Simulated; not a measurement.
Initial-state core-level shifts of the seaborgium ion Sg+ when its valence configuration changes from [Rn] 5f14 6d3 7s2. Calculated with a radial shooting solver on a logarithmic mesh with Libxc functionals: Dirac Kohn-Sham, PBE, spin-unpolarised, spherical densities, finite nucleus; open shells fill j = l - 1/2 first; Fermi nuclear charge, rms radius 5.97 fm (estimated from 0.836 A^(1/3) + 0.57 fm). Shifts are changes of the shell-averaged eigenvalues in eV (positive: less bound); the change of the density at the nucleus, which sets a Mossbauer isomer shift, is in e/bohr^3, on a base of 2.053e+07.

valence                    3d       4f       5p       5d  density at nucleus
5f14 6d2.5 7s2 7p0.5   -1.562   -1.554   -1.555   -1.562                +136
5f13 6d4 7s2           -7.554   -7.499   -6.916   -6.500                +533
5f13 6d3.5 7s2 7p0.5   -9.176   -9.111   -8.525   -8.114                +678
5f14 6d2 7s2 7p1       -3.153   -3.134   -3.136   -3.150                +282
5f13 6d3 7s2 7p1      -10.820  -10.744  -10.153   -9.747                +833
5f12 6d3 7s2 7p2      -22.156  -21.957  -20.642  -19.779               +1749
5f13 6d3 7s1 7p2      -11.910  -11.837  -11.243  -10.834                 +49
5f14 6d2 7p3           -6.367   -6.353   -6.348   -6.356               -1334
5f14 6d3 7s1 7p1       -1.140   -1.144   -1.142   -1.140                -690

Time and hardware: 10 timed runs behind this took 0.16 to 0.18 s of wall time each (median 0.17 s), on one thread (processor not recorded).
